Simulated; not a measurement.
Input file for C$_{2}$H$_{2}$OSe, SMILES `OC1=C[Se]1`:

```yaml
crystal:
  periodic: [false, false, false]
  atoms:
    - {symbol: O, position_ang: [0.070245, 1.314677, -0.740256]}
    - {symbol: C, position_ang: [-0.001456, 0.163263, -0.110026]}
    - {symbol: C, position_ang: [0.607478, -0.698788, 0.606007]}
    - {symbol: Se, position_ang: [-1.300474, -1.244151, 0.213891]}
    - {symbol: H, position_ang: [-0.776167, 1.503111, -1.159418]}
    - {symbol: H, position_ang: [1.442474, -1.102112, 1.143703]}
basis:
  gaussian: {orbitals: def2-SVP}
correlation: {method: ccsd_t}
```

```sh
$ dft run in.yaml --threads 2 --pin off --events-out ev --progress --plain --max-ram 4352MiB
```

Log, shortened:

```
Functional definition: HF
832 factors; integrals over basis functions are off by at most 1.1e-3 eV
mean field evaluation 1: about -69416.5298 eV, gradient 2.6e1 eV
mean field evaluation 2: about -69416.6020 eV, gradient 2.6e1 eV
mean field evaluation 4: about -69418.2748 eV, gradient 3.3e0 eV
mean field evaluation 8: about -69418.3126 eV, gradient 4.5e-4 eV
mean field -69418.31255898 eV, -2551.0759331204 hartree, gradient 6.2e-6 eV, S^2 0.000000; 0 other end points of the search recorded, 0 dependent functions left out
12 core orbitals not correlated: weight in the atoms' cores, before any rotation towards them, 1.000 or more for the frozen orbitals, at most 0.000 for the correlated occupied ones
reference -69418.31255898 eV, -2551.0759331204 hartree; 16, 16 occupied and 56, 56 virtual orbitals, 832 factors
second order -18.41877295 eV of doubles, -0.00000000 eV of singles
cycle   1  -18.13462491 eV  change    2.8e-1 eV  update   1.0e-1
cycle   2  -18.62917867 eV  change   -4.9e-1 eV  update   3.3e-2
cycle   3  -18.74690119 eV  change   -1.2e-1 eV  update   1.6e-2
cycle   4  -18.73977421 eV  change    7.1e-3 eV  update   4.4e-3
cycle   5  -18.74175529 eV  change   -2.0e-3 eV  update   1.8e-3
cycle   6  -18.74266701 eV  change   -9.1e-4 eV  update   6.0e-4
cycle   7  -18.74229903 eV  change    3.7e-4 eV  update   2.5e-4
cycle   8  -18.74223955 eV  change    5.9e-5 eV  update   1.1e-4
cycle   9  -18.74228335 eV  change   -4.4e-5 eV  update   4.7e-5
cycle  10  -18.74227411 eV  change    9.2e-6 eV  update   1.7e-5
perturbative correction -0.68468581 eV, -0.0251617393 hartree
Total energy: -69437.73951890 eV, -2551.7898607291 hartree
```

Hardware: 2 threads of an Arm Neoverse V2 on a shared host. Wall time 3.2 s, peak host memory 0.26 GiB.

Correlation energy per correlated electron: -0.607 eV. T1 diagnostic: 0.0114.
